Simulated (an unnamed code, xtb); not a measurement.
PBE against PBE0 for CH2Cl2Si, multiplicity 1. Each level is taken at its own relaxed geometries (xtb for GFN2-xTB; the unnamed code for the rest; where no basis is named, def2-TZVP; correlated levels with the program's default frozen cores; DFT functionals carry a dispersion term only where D3 is named).

The structure compared is the lowest at PBE0 among those that both levels reach and that pass the checks made (modes over 15 cm⁻¹, clear bonding, no singlet with degenerate open orbitals and, where defined, T1 under 0.022 for singlets or 0.03 for open shells and <S²> within 0.1 of the pure value). Its geometry at PBE:

```xyz
6

Cl     1.7055     1.6826    -0.5741
C     -1.0464    -0.0430     0.0684
Cl     1.8974    -1.5346     0.3387
Si     0.6469     0.0266    -0.0423
H     -1.6552     0.8330    -0.1504
H     -1.5480    -0.9646     0.3597
```
Charge 0, spin multiplicity 1.

| quantity | GFN2-xTB | PBE | PBE0 | MP2 |
|---|---|---|---|---|
| [SiH2]=C(Cl)Cl (C2v) above C=[Si](Cl)Cl (C2v) (kcal/mol) | 53.6 | 70.3 | ___ | - |
| formed Si–Cl (bonds: 1 Cl–Si, 2 C–Cl, 1 C–H, 1 C–Si, 1 H–Si) (C1) above C=[Si](Cl)Cl (C2v) (kcal/mol) | - | 67.8 | ___ | - |
| Cl/C=[SiH]/Cl (Cs) above C=[Si](Cl)Cl (C2v) (kcal/mol) | 26.7 | 36.6 | ___ | - |
| mean Cl–Si bond (Å) | 2.003 | 2.036 | ___ | 2.019 |
| mean C–H bond (Å) | 1.074 | 1.089 | ___ | 1.082 |
| mean C–Si bond (Å) | 1.749 | 1.698 | ___ | 1.689 |
| highest mode (cm⁻¹) | 3136 | 3205 | ___ | 3295 |
| harmonic zero-point energy (kcal/mol) | 16.92 | 17.17 | ___ | 17.80 |

Q: Estimate the withheld PBE0 values from the levels shown.

A: 
- [SiH2]=C(Cl)Cl (C2v) above C=[Si](Cl)Cl (C2v) (kcal/mol), PBE0: 74.2
- formed Si–Cl (bonds: 1 Cl–Si, 2 C–Cl, 1 C–H, 1 C–Si, 1 H–Si) (C1) above C=[Si](Cl)Cl (C2v) (kcal/mol), PBE0: 70.2
- Cl/C=[SiH]/Cl (Cs) above C=[Si](Cl)Cl (C2v) (kcal/mol), PBE0: 38.3
- mean Cl–Si bond (Å), PBE0: 2.019
- mean C–H bond (Å), PBE0: 1.082
- mean C–Si bond (Å), PBE0: 1.683
- highest mode (cm⁻¹), PBE0: 3285
- harmonic zero-point energy (kcal/mol), PBE0: 17.79

PBE − PBE0: [SiH2]=C(Cl)Cl (C2v) above C=[Si](Cl)Cl (C2v) (kcal/mol) -3.8; formed Si–Cl (bonds: 1 Cl–Si, 2 C–Cl, 1 C–H, 1 C–Si, 1 H–Si) (C1) above C=[Si](Cl)Cl (C2v) (kcal/mol) -2.4; Cl/C=[SiH]/Cl (Cs) above C=[Si](Cl)Cl (C2v) (kcal/mol) -1.6; mean Cl–Si bond (Å) +0.017; mean C–H bond (Å) +0.007; mean C–Si bond (Å) +0.015; highest mode (cm⁻¹) -80; harmonic zero-point energy (kcal/mol) -0.62.

A dash: that level gave no like point that passes the checks.

Energy differences are electronic, without zero-point terms. The ab initio and DFT runs are restricted. MP2 started from a stationary point reached with PBE/def2-TZVP. Only some starts were tried; other isomers or loose complexes may lie lower. Modes are matched by rank, not by symmetry. 

PBE0 is itself an approximate functional, so these are differences between two approximations. Differences are taken before rounding.
Bonds are judged by distance (1.2 times the sum of covalent radii, 1.32 for bridging hydrogen, 1.5 where pieces are held stiffly; atoms across a flat four-ring of two O, N, S or halogen bridges, and doubly bridged s-block atoms, are not joined).
